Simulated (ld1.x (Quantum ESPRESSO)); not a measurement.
## Varying the TM semilocal potential for neptunium (Np)

Base potential:

- Element: neptunium
- Generator: ld1.x (Quantum ESPRESSO) 7.5
- Type: norm-conserving Troullier–Martins (semilocal form)
- Functional: LDA (PZ)
- Relativity: scalar-relativistic
- Frozen core: [Rn]
- Valence charge: 7
- Reference configuration: 5f4 6d1 7s2 7p0
- Partial waves: 7s (bound): rc 3.35 bohr; 7p (bound, empty): rc 3.30 bohr; 6d (bound): rc 2.95 bohr; 5f (bound): rc 1.70 bohr
- Local potential: the f channel
- Core correction: none

All-electron outer shells of the reference configuration (LDA (PZ), scalar-relativistic, ld1.x):

| shell | level (eV) | outermost node (bohr) | outermost maximum (bohr) |
| --- | --- | --- | --- |
| 6s | -50.18 | 0.76 | 1.31 |
| 6p | -24.13 | 0.87 | 1.58 |
| 7s | -4.48 | 1.71 | 3.38 |
| 5f | -4.41 | 0.43 | 1.02 |
| 6d | -2.42 | 1.05 | 2.38 |
| 7p | -1.21 | 2.17 | 4.92 |

Cutoffs, loose and tight: the cutoffs (Ry, on a coarse ladder) from which the occupation-weighted sum of valence levels, in a spherical-Bessel basis at the reference potential, stays within 10 and 1 mRy of its value at 400 Ry. They do not see the model core or the augmentation charge, which bear on the density cutoff. Test errors are all-electron minus pseudo excitation energies from the reference, over the configurations 5f4 6d1 7s1 7p0; 5f4 6d1 7s0 7p0; 5f4 6d0 7s0 7p0; 5f4 6d0 7s2 7p0; 5f4 6d1 7s0 7p1; 5f3 6d1 7s2 7p0; 5f4 6d0 7s2 7p1 (two spin-polarised tests are not counted in the largest error). A dash means not determined; rows that change the core or the reference have their own tests. The largest error is taken over the tests solved by every variant that gives reliable tests at all: 5f4 6d0 7s0 7p0; 5f4 6d0 7s2 7p0; 5f4 6d1 7s0 7p0; 5f4 6d1 7s1 7p0.

A true bound ghost makes a file unfit for plane-wave use even where its test errors are small: the radial tests pick states by their node count and pass the ghost by. Where a test does run into it, the solver fails or the error is huge.

In the semilocal form every listed channel keeps its own potential, so the choice of the local channel does not act on these tests. It acts once the file is put into the separable form.

A semilocal file is local in each channel, so a ghost entry of none says nothing of the separable form that plane-wave codes build from it.

```csv
change,outcome,"cutoff, loose","cutoff, tight",bound ghosts,largest test error (meV)
base,generated,90 Ry,110 Ry,none,+425
core correction a·sin(br)/r model core inside 1.66 bohr,generated,90 Ry,110 Ry,none,-285
wave 5f (bound): rc 1.70 bohr becomes 5f (bound): rc 1.40 bohr,generated,110 Ry,140 Ry,none,+423
wave 7s (bound): rc 3.35 bohr becomes 7s (bound): rc 3.52 bohr,generated,90 Ry,110 Ry,none,+422
wave 6d (bound): rc 2.95 bohr becomes 6d (bound): rc 2.42 bohr,generated,90 Ry,110 Ry,none,+427
"core [Xe] 4f14 5d10, valence charge 15; reference 5f4 6s2 6p6 6d1 7s2 7p0; waves now 6s (bound): rc 1.40 bohr; 6p (bound): rc 2.45 bohr; 6d (bound): rc 3.65 bohr; 5f (bound): rc 1.05 bohr",generated,160 Ry,200 Ry,none,-332 over the solved tests; 1 of 9 tests not solved or not reliable
"all radii scaled by about 1.08 (s 3.60, p 3.56, d 3.18, f 1.82 bohr)",generated,90 Ry,100 Ry,none,+418
wave 7p (bound): rc 3.30 bohr becomes 7p (bound): rc 3.24 bohr,generated,90 Ry,110 Ry,none,+425
core correction a·sin(br)/r model core inside 1.60 bohr,generated,90 Ry,110 Ry,none,-285
core correction a·sin(br)/r model core inside 0.94 bohr,generated,90 Ry,110 Ry,none,-286
"all radii scaled by about 0.82 (s 2.74, p 2.70, d 2.42, f 1.40 bohr)",generated,110 Ry,140 Ry,p,+400
```

What comes out with this change to the base: reference 5f4 6d1 7s1.5 7p0?

outcome: generated; cutoff, loose: 90 Ry; cutoff, tight: 110 Ry; bound ghosts: none; largest test error (meV): -165.

What comes out with this change to the base: form changed from semilocal to separable (Kleinman–Bylander), still TM; local potential the p channel?

outcome: generated; cutoff, loose: 90 Ry; cutoff, tight: 110 Ry; bound ghosts: s; largest test error (meV): +327.

Run times: 13 timed runs behind this needed 2.6 to 4.5 s of wall time each (median 2.7 s), on one thread (processor not recorded).
